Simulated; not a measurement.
A set of 12 reactions (silylene extrusion), with CCSD(T)/CBS values in kJ/mol:

```tsv
reaction	ΔE
`O[SiH](S)Cl` → H₂O + `S[Si]Cl`	236.8
`CO[SiH](N)Br` → HBr + `CO[Si]N`	236.3
`FC[SiH](S)Cl` → `FCCl` + `[SiH]S`	299.1
`C[SiH](O)P` → `C[Si]O` + PH₃	205.3
`N[SiH2]O[SiH](N)F` → `N[SiH](O)F` + `N[SiH]`	283.5
`F[SiH2]O[SiH2]Cl` → `O[SiH2]F` + `[SiH]Cl`	314.5
`C[SiH2]BCCl` → `BCCl` + `C[SiH]`	228.1
`CS[SiH2]BCl` → `BCl` + `CS[SiH]`	138.2
`CB[SiH](F)F` → `CBF` + `F[SiH]`	178.0
`N[SiH2]C(F)[TeH]` → `N[SiH]` + `FC[TeH]`	157.6
`C=C[SiH2]O[SiH2]F` → `C=CO[SiH2]F` + `[SiH2]`	415.9
`F[SiH](Cl)[S][GeH3]` → `F[Si]Cl` + `[SH][GeH3]`	220.0
```

Calculated with an electronic-structure code (gas phase, PBE0-D4/def2-TZVP geometries, no zero-point term in ΔE). CCSD(T)/CBS adds triple-zeta CCSD(T) − MP2 to the extrapolated MP2 energy (def2 sets, frozen cores). This one scheme is used for every species. Functionals use def2-TZVPP. B3LYP here is the variant with VWN-RPA as its local correlation; programs differ in this. def2 core potentials past Kr. For Br, Ge, Te outer-core shells are correlated without core-valence functions, which leaves a few kJ/mol of doubt a bond. Scalar relativity is left out up to krypton. One conformer a species, not always the lowest. Close contacts that the SMILES don't draw, and that count in the energies: Cl···B 2.17 Å in `C[SiH2]BCCl`.

Q: Give the mean, mean absolute and largest difference (level minus CCSD(T)/CBS, kJ/mol) for: PBE0-D4, B3LYP-D4, ωB97M-V, B2PLYP, r2SCAN, PBE0, B3LYP, MP2/def2-TZVPP, CCSD/def2-TZVPP, HF/def2-QZVPP, MP2/def2-QZVPP, HF/CBS(def2), MP2/CBS(def2), CCSD/CBS(def2). (An estimate is asked.)

A: the program gave:
| level | mean | mean absolute | largest |
| --- | --- | --- | --- |
| PBE0-D4 | 4.6 | 5.9 | 17.5 |
| B3LYP-D4 | -10.2 | 10.2 | -15.9 |
| ωB97M-V | -9.0 | 9.0 | -14.5 |
| B2PLYP | -11.7 | 11.7 | -18.3 |
| r2SCAN | 9.1 | 9.1 | 18.0 |
| PBE0 | -4.6 | 6.5 | -13.6 |
| B3LYP | -26.8 | 26.8 | -38.4 |
| MP2/def2-TZVPP | 10.6 | 10.6 | 14.9 |
| CCSD/def2-TZVPP | -8.8 | 9.0 | -14.0 |
| HF/def2-QZVPP | -11.0 | 15.6 | -51.8 |
| MP2/def2-QZVPP | 15.0 | 15.0 | 21.9 |
| HF/CBS(def2) | -10.9 | 15.6 | -51.9 |
| MP2/CBS(def2) | 17.9 | 17.9 | 25.6 |
| CCSD/CBS(def2) | -1.5 | 2.3 | -9.9 |

The largest T1 diagnostic in the set is 0.016, for `[SiH]S` (customary mark 0.02).

CCSD(T)/CBS is a level of theory with its own doubt, and the functionals carry their triple-zeta basis error, so these figures describe this set and don't rank the functionals.

Wall-clock times of runs on species here (2 to 13 atoms): PBE0-D4/def2-TZVPP single point (35 runs), 0.2 to 7.5 s each on 2 to 4 threads, plus one NVIDIA H100 GPU for 2 of the runs; wB97M-V/def2-TZVPP single point (35 runs), 0.55 to 22 s each on 2 to 4 threads, plus one NVIDIA H100 GPU for 2 of the runs; CCSD(T)/def2-TZVPP single point (35 runs), 0.3 s to 4.6 min each on 2 to 4 threads, plus one NVIDIA H100 GPU for 5 of the runs; PBE0-D4/def2-TZVP vibrational analysis (26 runs), 0.8 s to 3.2 min each on 2 to 4 threads, plus one NVIDIA H100 GPU for one of the runs. They ran on various AMD EPYC, Arm Neoverse and Intel Xeon processors (where recorded). Some hosts and some GPUs were shared, so the times are rough. The program was a development build.
